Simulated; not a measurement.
Program: an electronic-structure code.

Input file:

```yaml
crystal:
  periodic: [false, false, false]
  atoms:
    - { symbol: C, position_ang: [-0.550531, 1.541029, 0.140357] }
    - { symbol: C, position_ang: [-0.091868, 0.271028, 0.00378] }
    - { symbol: Si, position_ang: [-0.043087, -0.923794, 1.455699] }
    - { symbol: In, position_ang: [0.591854, -0.314002, -2.007877] }
    - { symbol: H, position_ang: [-0.58578, 2.263292, -0.69674] }
    - { symbol: H, position_ang: [-0.921214, 1.93734, 1.107116] }
    - { symbol: H, position_ang: [1.370472, -1.359634, 1.726072] }
    - { symbol: H, position_ang: [-0.835659, -2.16157, 1.139122] }
    - { symbol: H, position_ang: [-0.603304, -0.292206, 2.702393] }
    - { symbol: H, position_ang: [0.467681, 0.958086, -3.212586] }
    - { symbol: H, position_ang: [1.201445, -1.919558, -2.357336] }
basis:
  gaussian: { orbitals: def2-SVP }
hamiltonian:
  xc: blyp
  dispersion: d4
neb:
  order_check: false
  images: 5
  f_tol: 0.05
  max_iterations: 8
  max_displacement: 0.5
  optimiser: fire
  final_atoms:
    - { symbol: C, position_ang: [-0.55747198, 1.54017033, 0.14075226] }
    - { symbol: C, position_ang: [-0.09241579, 0.27255247, 0.00390886] }
    - { symbol: Si, position_ang: [-0.04261309, -0.92420229, 1.45489005] }
    - { symbol: In, position_ang: [0.59746649, -0.31070822, -2.00589194] }
    - { symbol: H, position_ang: [-0.92878327, 1.93336546, 1.10861899] }
    - { symbol: H, position_ang: [-0.59558576, 2.26333357, -0.69578796] }
    - { symbol: H, position_ang: [1.36828096, -1.3778085, 1.70889504] }
    - { symbol: H, position_ang: [-0.85346681, -2.15233449, 1.14688667] }
    - { symbol: H, position_ang: [-0.58154051, -0.28488583, 2.70686864] }
    - { symbol: H, position_ang: [0.47412271, 0.95554084, -3.21880343] }
  initial_path: idpp
```

Launched with:

```bash
$ dft run input.yaml --threads 2 --pin off --max-ram 3072MiB --backend cpu --events-out ev --progress --plain --runs-dir out
```

Problem. Does this input run?

Solution. The program refused the input.

```
Error: invalid value for `neb.final_atoms`: lists 10 atoms but crystal.atoms has 11 — the final endpoint must contain the same atoms in the same order
```

Cost: the BLYP-D4/def2-SVP path search behind this (11 atoms in its input) lasted 0.03 s of wall time on 2 threads of Intel Xeon 6975P-C (Granite Rapids). The host was shared with other jobs. The program was a development build.
